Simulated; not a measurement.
All-electron atom: Ne2+ in [He] 2s2 2p3 3p1 (not the ground configuration). All-electron calculation, non-relativistic Kohn-Sham, PBE, spin-polarised, spherical densities, point nucleus; open shells are filled with parallel spins first. Program: a radial shooting solver on a logarithmic mesh with Libxc functionals.

X-ray form factor f0, the Fourier transform of the density (f0(0) = 8):

| sin(theta)/lambda (1/angstrom) | f0 (electrons) |
|---|---|
| 0.05 | 7.783 |
| 0.1 | 7.252 |
| 0.15 | 6.634 |
| 0.2 | 6.063 |
| 0.25 | 5.556 |
| 0.3 | 5.083 |
| 0.4 | 4.189 |
| 0.5 | 3.397 |
| 0.6 | 2.769 |
| 0.8 | 1.989 |
| 1 | 1.617 |
| 1.25 | 1.384 |
| 1.5 | 1.224 |
| 2 | 0.937 |

Time and hardware: the calculation behind this needed 0.08 s on one thread (processor not recorded).
